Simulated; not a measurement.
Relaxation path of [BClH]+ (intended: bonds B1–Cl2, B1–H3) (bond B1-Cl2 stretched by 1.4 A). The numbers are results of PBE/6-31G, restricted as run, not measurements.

```xyz
3

B     -0.5838    -0.0180    -0.0048
Cl     2.3279     0.0744     0.0195
H     -1.7441    -0.0564    -0.0147
```
Charge +1, spin multiplicity 1.

Energy above the end point at the optimiser's evaluations (trial steps that it rejected included):

```tsv
evaluation	kcal/mol
1	121.50
2	96.06
3	64.21
4	27.79
5	4.13
6	0.10
7	0.01
8	0.00
9	0.00
```

Distances along the way (Å):

```csv
evaluation,B1–Cl2,B1–H3
1,2.91,1.16
2,2.59,1.22
4,1.96,1.32
5,1.67,1.31
7,1.65,1.18
9,1.65,1.18
```

Outcome: the intended bonds are there; minimum (C∞v).
